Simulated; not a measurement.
Results of a calculation; reference values are marked as such.
Question: Species: Fr3+. Configuration: [Hg] 6p3 7p1 (not the ground configuration). Level of theory: Dirac Kohn-Sham, LDA (Slater exchange, Perdew-Zunger correlation), spin-unpolarised, spherical densities, finite nucleus; open shells are shared between the two j in proportion to 2j + 1; Fermi nuclear charge, rms radius 5.6951 fm (a radial shooting solver on a logarithmic mesh with Libxc functionals). Some entries of the table are withheld. Estimate them.

orbital,occ.,eigenvalue (eV),<r^2> (bohr^2)
1s1/2,2,-101058.8,0.0003062
2s1/2,2,-18500.26,0.004551
2p1/2,2,-17825.03,0.003167
2p3/2,4,-14919.28,0.004339
3s1/2,2,-4587.960,0.02944
3p1/2,2,-4277.928,0.02657
3p3/2,4,-3618.734,0.03279
3d3/2,4,-3110.976,0.02478
3d5/2,6,-2973.471,0.02645
4s1/2,2,-1134.500,0.1387
4p1/2,2,-996.8199,0.1393
4p3/2,4,-829.7829,0.1687
4d3/2,4,-605.8146,0.1712
4d5/2,6,-574.7202,0.1809
4f5/2,6,-281.5914,0.1838
4f7/2,8,-273.9633,0.1891
5s1/2,2,-254.3475,0.6292
5p1/2,2,-203.5091,0.6978
5p3/2,4,-167.3592,0.8518
5d3/2,4,-93.6345,1.163
5d5/2,6,-88.5767,1.237
6s1/2,2,-59.3439,3.170
6p1/2,1,-45.3935,3.974
6p3/2,2,-39.4522,4.854
6d3/2,0,-22.6878,(1)
6d5/2,0,-22.0738,(2)
7s1/2,0,-21.5947,14.29
7p1/2,0.333333,(3),18.35
7p3/2,0.666667,(4),21.21

Answer: 
(1) 6d3/2 <r^2> (bohr^2): 8.815
(2) 6d5/2 <r^2> (bohr^2): 9.282
(3) 7p1/2 eigenvalue (eV): -17.6034
(4) 7p3/2 eigenvalue (eV): -16.1898

The calculation behind this took 0.27 s of wall time on one thread (processor not recorded).
